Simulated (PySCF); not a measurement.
A species of formula C6H5F3O has this rotational fingerprint, computed with PBE0/def2-SVPD in PySCF (dipole) on a GFN2-xTB geometry, gas phase:

* Rotational constants: A = 2374, B = 719.7, C = 615.9 MHz
* Dipole components: |μa| = 4.90 D, |μb| = 0.90 D, |μc| = 0.00 D
* Inertial defect: -94.54 u·Å²
* κ: -0.88

**Question.** Which candidate fits, each taken in the one conformer that was computed?
A. `[CH:1]#[C:2][C@@H:3]([C:4]([CH3:5])=[O:6])[C:7]([F:8])([F:9])[F:10]` with C2–C3–C4–C5 67°
B. `CC(=O)C#CCC(F)(F)F`
C. `[CH2:1]=[CH:2][CH2:3][C:4](=[C:5]=[O:6])[C:7]([F:8])([F:9])[F:10]` with C1–C2–C3–C4 111°, C2–C3–C4–C5 109°
D. `CCC#CC(=O)C(F)(F)F`

**Answer.** D. It is CCC#CC(=O)C(F)(F)F, an asymmetric top, point group Cs. The candidates at the same level (rigid rotor, commonest isotopes):

| SMILES | A (MHz) | B (MHz) | C (MHz) | μa (D) | μb (D) | μc (D) | Δ (u·Å²) | point group | rotor |
| --- | --- | --- | --- | --- | --- | --- | --- | --- | --- |
| CCC#CC(=O)C(F)(F)F | 2374 | 719.7 | 615.9 | 4.90 | 0.90 | 0.00 | -94.54 | Cs | asymmetric top |
| C=CCC(=C=O)C(F)(F)F | 1619 | 1196 | 821.7 | 1.31 | 1.75 | 0.63 | -119.74 | C1 | asymmetric top |
| CC(=O)C#CCC(F)(F)F | 3273 | 550.0 | 516.1 | 1.49 | 0.21 | 0.00 | -94.13 | Cs | near-prolate asymmetric top |
| C#C[C@@H](C(C)=O)C(F)(F)F | 1608 | 1264 | 955.8 | 0.18 | 1.70 | 1.45 | -185.58 | C1 | asymmetric top |

`C=CCC(=C=O)C(F)(F)F` has B 66 % too high; `CC(=O)C#CCC(F)(F)F` has A 38 % too high; `C#C[C@@H](C(C)=O)C(F)(F)F` has B 76 % too high. In the right answer the mirror of this Cs structure is the ab plane, so μc vanishes by symmetry. No structure here is proved a minimum.

Time and hardware: 4 timed runs behind this (TDDFT PBE0/def2-SVPD; inputs of 15 atoms) needed 42 s to 1.7 min of wall time each, on one thread of various Arm Neoverse and Intel Xeon processors (where recorded). Some hosts were shared with other jobs, which can slow a run.
